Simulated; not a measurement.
Values are calculated unless marked as measured or tabulated.
The nobelium ion No79+, configuration [Ar] 3d5 (the NIST ground configuration). Code: a radial shooting solver on a logarithmic mesh with Libxc functionals. Model: non-relativistic Kohn-Sham, TPSS, spin-polarised, spherical densities, point nucleus; open shells are filled with parallel spins first (spin-orbit coupling, left out, can overturn this in heavy ions); meta-GGA in the generalised Kohn-Sham scheme; relativity is left out, which matters for an element this heavy.

Unscreened Slater integrals over Kohn-Sham orbitals (cm^-1). They are taken over the spin-up orbitals. Empty in this configuration: 4s.

integral     value
F0(3d,3d)  1688700
F2(3d,3d)   880710
F4(3d,3d)   571640
F0(3d,3p)  1530200
F2(3d,3p)   727660
G1(3d,3p)   732440
G3(3d,3p)   502190
F0(3d,3s)  1471600
G2(3d,3s)   510600
F0(3d,2p)  2115600
F2(3d,2p)   688210
G1(3d,2p)   666480
G3(3d,2p)   386640
F0(3d,4s)   920050
G2(3d,4s)    82947
F0(3p,3p)  1439000
F2(3p,3p)   724410
F0(3p,3s)  1390800
G1(3p,3s)   879170
F0(3p,2p)  1894300
F2(3p,2p)   495700
G0(3p,2p)   192130
G2(3p,2p)   215400
F0(3p,4s)   895390
G1(3p,4s)    95156
F0(3s,3s)  1352300
F0(3s,2p)  1772100
G1(3s,2p)   184810
F0(3s,4s)   883750
G0(3s,4s)    71796
F0(2p,2p)  3859300
F2(2p,2p)  1855300
F0(2p,4s)  1024700
G1(2p,4s)    59334
F0(4s,4s)   728270

Derived for the open shells (J is the average intra-shell exchange parameter used in DFT+U). 3d: Racah B = F2/49 - 5 F4/441 = 11490 cm^-1, C = 35 F4/441 = 45370 cm^-1, C/B = 3.95, F4/F2 = 0.649, J = (F2 + F4)/14 = 103700 cm^-1.

Cost: the run behind this took 0.14 s (wall time) on one thread (processor not recorded).
